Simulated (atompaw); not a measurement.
**Pseudopotential generation for terbium: PAW (atompaw), PBE, scalar-relativistic.**

* Element: terbium
* Generator: atompaw 4.2.0.5
* Type: PAW
* Functional: PBE
* Relativity: scalar-relativistic
* Frozen core: [Kr] 4d10
* Valence charge: 19
* Reference configuration: 4f9 5s2 5p6 5d0 6s1 6p0 (charge +1)
* Partial waves: 5s (bound); 6s (bound); 5p (bound); 6p (bound, empty); 5d (bound, empty); 5d channel at 0.25 Ry; 4f (bound); 4f channel at 0.8 Ry
* Local potential: troulliermartins scheme with l = 4 at 0.5 Ry, radius 3.00 bohr
* Core correction: smooth core density matched at 1.75 bohr
* Augmentation charge: sinc compensation charge, radius 2.85 bohr; PAW radius 3.00 bohr; waves and projectors: bloechl

Question: Estimate the cutoffs (Ry, on a coarse ladder) from which the occupation-weighted sum of valence levels, in a spherical-Bessel basis at the reference potential, stays within 10 and 1 mRy of its value at 400 Ry.

Answer: 25 Ry and 35 Ry.

Question: Does the potential have ghost states?

Answer: No extra level below or beside the all-electron valence levels (s, p, d, f tested).

Question: Is the overlap operator S = 1 + Σ q|β⟩⟨β| positive definite (Bessel basis up to 400 Ry)?

Answer: Yes: its lowest eigenvalue is 0.55 (s channel).

Question: Which valence shell sets the plane-wave cutoff?

Answer: 4f: its level needs 30 Ry to come within 1 mRy, against 15 Ry for 5p.

The atompaw run behind this took 18 s on one thread (processor not recorded).
